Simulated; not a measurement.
`OCC[SiH2]O` + `C[SiH2]NCF` → `C[SiH2]N[SiH2]O` + `OCCCF`  (formal exchange of groups at the Si–C bond)

Program: an electronic-structure code. Geometries: PBE0-D4/def2-TZVP. ΔE: electronic, gas phase. CBS: MP2 limit from def2 TZ/QZ plus the TZ coupled-cluster correction, frozen cores. Functionals use def2-TZVPP. B3LYP here is the variant with VWN-RPA as its local correlation; programs differ in this. One conformer a species, not always the lowest.

```tsv
level	ΔE (kJ/mol)	difference from CCSD(T)/CBS
PBE-D4	-61.3	15.6
r2SCAN-D4	-69.6	7.3
PBE0-D4	-67.2	9.7
B3LYP-D4	-69.8	7.1
B2PLYP	-74.7	2.2
PBE	-63.4	13.5
r2SCAN	-70.0	6.9
PBE0	-68.9	8.0
B3LYP	-73.3	3.6
SCS-MP2/def2-TZVPP	-78.0	-1.1
CCSD/def2-TZVPP	-77.0	-0.1
CCSD(T)/def2-TZVPP	-74.3	2.6
MP2/def2-QZVPP	-77.7	-0.8
SCS-MP2/def2-QZVPP	-80.1	-3.2
HF/CBS(def2)	-90.5	-13.6
CCSD/CBS(def2)	-79.6	-2.7
CCSD(T)/CBS	-76.9	0
```

Largest T1 diagnostic among the species: 0.011.

The D4 term adds +3.5 kJ/mol with B3LYP and +1.8 kJ/mol with PBE0; it sums over pairs of atoms, weighted by their polarisabilities, and B3LYP, whose exchange is more repulsive, gets the larger term. In def2-TZVPP, CCSD(T) changes the Hartree–Fock value by +14.4 kJ/mol (the triples alone add +2.8 kJ/mol) and MP2 changes it by +13.1 kJ/mol. From PBE to PBE0 (25 % exact exchange), in def2-TZVPP and without D4, ΔE moves by −5.5 kJ/mol.

CCSD(T)/CBS has its own doubt, a few kJ/mol and more with outer-core shells, so smaller differences from it don't rank the levels.

Wall times of runs on species here (12 to 14 atoms): PBE-D4/def2-TZVPP single point (4 runs), 2.6 to 4.3 s each on 2 to 4 threads, plus one NVIDIA H100 GPU for one of the runs; CCSD(T)/def2-TZVPP single point (4 runs), 7 s to 4.9 min each on 2 to 4 threads, plus one NVIDIA H100 GPU for one of the runs. They ran on various AMD EPYC and Arm Neoverse processors. The hosts and some GPUs were shared with other jobs. The program was a development build.
